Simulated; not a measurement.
All-electron atom: Pm I in [Xe] 4f4 6s2 6p1 (not the ground configuration).

Method: scalar-relativistic Kohn-Sham, BLYP, spin-unpolarised, spherical densities, finite nucleus; Fermi nuclear charge, rms radius 4.962 fm; computed with a radial shooting solver on a logarithmic mesh with Libxc functionals.

Energy parts (hartree):
total: -10020.5917
kinetic: 10687.3261
electron-nucleus: -24343.6237
Hartree: 3864.6393
exchange-correlation: -228.9334

Orbitals (lengths in bohr, moments of r in powers of bohr; <r^-3> diverges for s and p1/2; r(max) is where P^2 peaks):
orbital	occ.	eigenvalue (hartree)	<r^-3>	r(max)
1s	2	-1654.912	-	0.01479
2s	2	-269.3762	-	0.08380
2p	6	-240.6271	9579	0.06761
3s	2	-59.03839	-	0.2386
3p	6	-50.01048	1965	0.2338
3d	10	-37.62567	267.6	0.1918
4s	2	-12.02098	-	0.5515
4p	6	-9.05261	432.8	0.5754
4d	10	-4.85777	48.92	0.6012
4f	4	-0.38213	6.097	0.6264
5s	2	-1.76836	-	1.274
5p	6	-1.03193	62.35	1.435
6s	2	-0.18587	-	3.359
6p	1	-0.07287	4.913	4.372

The highest occupied level is 6p at -1.983 eV. The electron density at the nucleus is 5.141e+05 e/bohr^3 (large components only).

Cost: the calculation behind this needed 0.14 s of wall time on one thread (processor not recorded).
